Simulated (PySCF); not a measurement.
## Frontier orbitals and the lowest excitations

Compound: C9H8.
Structure used (GFN2-xTB), in Å, numbered top down from 1:
```xyz
17
C9H8 angstrom
C     -1.8948   -1.9916    1.0828
C     -1.8091   -0.9012    0.5853
C     -1.7573    0.3826    0.0004
C     -3.0762    1.0501   -0.2398
C     -0.5801    0.9574   -0.3163
C      0.6636    0.3547   -0.1005
C      1.7517   -0.1449    0.0765
C      3.0118   -0.7276    0.2834
C      4.1571   -0.1306   -0.0405
H     -1.9491   -2.9449    1.5169
H     -3.6154    1.1658    0.7007
H     -2.9393    2.0297   -0.6920
H     -3.6928    0.4383   -0.8986
H     -0.5640    1.9436   -0.7651
H      3.0045   -1.7145    0.7314
H      5.1077   -0.6053    0.1316
H      4.1746    0.8501   -0.4864
```

The calculation used TDDFT PBE0/def2-SVPD, vertical, gas phase, core orbitals frozen in the response (PySCF 2.14.0, density-fitted response routines).

Kohn–Sham orbitals with the atoms that hold most of them (Löwdin shares over 4%, at most four atoms; ? is withheld):

```json
{"orbital": "HOMO-3", "ε (eV)": "-8.13", "atoms": "C1 40%, C2 38%, C3 5%"}
{"orbital": "HOMO-2", "ε (eV)": "-8.03", "atoms": "C1 18%, C2 18%, C9 13%, C8 13%"}
{"orbital": "HOMO-1", "ε (eV)": "-7.71", "atoms": "C6 37%, C7 37%, C8 6%, C5 5%"}
{"orbital": "HOMO", "ε (eV)": "-6.22", "atoms": "?"}
{"orbital": "LUMO", "ε (eV)": "?", "atoms": "?"}
{"orbital": "LUMO+1", "ε (eV)": "0.10", "atoms": "C8 21%, C9 19%, C5 13%, C1 8%"}
{"orbital": "LUMO+2", "ε (eV)": "0.62", "atoms": "C6 12%, C5 11%, C7 10%, C4 9%"}
```

Question: Give the leading atoms of the LUMO.

Answer: C3 (bonded to 3 C) 16%; C9 (bonded to C and 2 H) 14%; C5 (bonded to 2 C and H) 13%; C7 (bonded to 2 C) 10%.

Question: Which atoms hold the HOMO, and with what shares?

Answer: C7 (bonded to 2 C) 16%; C3 (bonded to 3 C) 14%; C6 (bonded to 2 C) 14%; C9 (bonded to C and 2 H) 13%.

Question: What is the LUMO energy, and the HOMO–LUMO gap?

Answer: ε(LUMO) = -1.79 eV; the gap is 4.42 eV (0.1626 hartree).

Question: How does S1 compare with the orbital gap of 4.42 eV?

Answer: S1 is at 4.07 eV (f = 0.699), 0.35 eV below the gap, made of HOMO→LUMO (96%). Without the coupling terms of the response equations the lowest excitation would equal the gap.

Question: One configuration dominates each of S1 and S2. Which, and how do the shares of the two leading atoms of either orbital change from the occupied to the empty one?

Answer: 
- S1 (4.07 eV, f 0.699), HOMO→LUMO (96%): C7 16% → 10%, C3 14% → 16%, C9 13% → 14%
- S2 (4.38 eV, f 0.0000), HOMO-1→LUMO (98%): C6 37% → at most 11%, C7 37% → 10%, C3 at most 6% → 16%, C9 at most 6% → 14%

Löwdin shares depend on the basis, the more so with diffuse functions.

On an Intel Xeon at 2.50 GHz with one thread, shared host with 64 logical CPUs at a one-minute load of 55, this took 2.0 min wall, 1.7 min CPU and 1.0 GiB of memory at its peak.
